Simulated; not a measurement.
Values are calculated unless marked as measured or tabulated.
Species: Lu4+. Configuration: [Xe] 4f13. Level of theory: scalar-relativistic Kohn-Sham, BLYP, spin-polarised, spherical densities, finite nucleus; open shells are filled with parallel spins first (spin-orbit coupling, left out, can overturn this in heavy ions); Fermi nuclear charge, rms radius 5.37 fm (a radial shooting solver on a logarithmic mesh with Libxc functionals).

Unscreened Slater integrals over Kohn-Sham orbitals (hartree). They are taken over the spin-up orbitals.

| integral | value |
|---|---|
| F0(4f,4f) | 1.3611 |
| F2(4f,4f) | 0.64713 |
| F4(4f,4f) | 0.40602 |
| F6(4f,4f) | 0.29210 |
| F0(4f,5p) | 0.82337 |
| F2(4f,5p) | 0.27258 |
| G2(4f,5p) | 0.13162 |
| G4(4f,5p) | 0.10364 |
| F0(4f,5s) | 0.92549 |
| G3(4f,5s) | 0.15932 |
| F0(5p,5p) | 0.67999 |
| F2(5p,5p) | 0.36775 |
| F0(5p,5s) | 0.72648 |
| G1(5p,5s) | 0.48585 |
| F0(5s,5s) | 0.78730 |

Derived for the open shells (J is the average intra-shell exchange parameter used in DFT+U). 4f: F4/F2 = 0.627, F6/F2 = 0.451, J = (286 F2 + 195 F4 + 250 F6)/6435 = 0.05241 hartree.

Run time: the calculation behind this needed 0.33 s (wall time) on one thread of Arm Neoverse N1. The host was shared, so the time is rough.
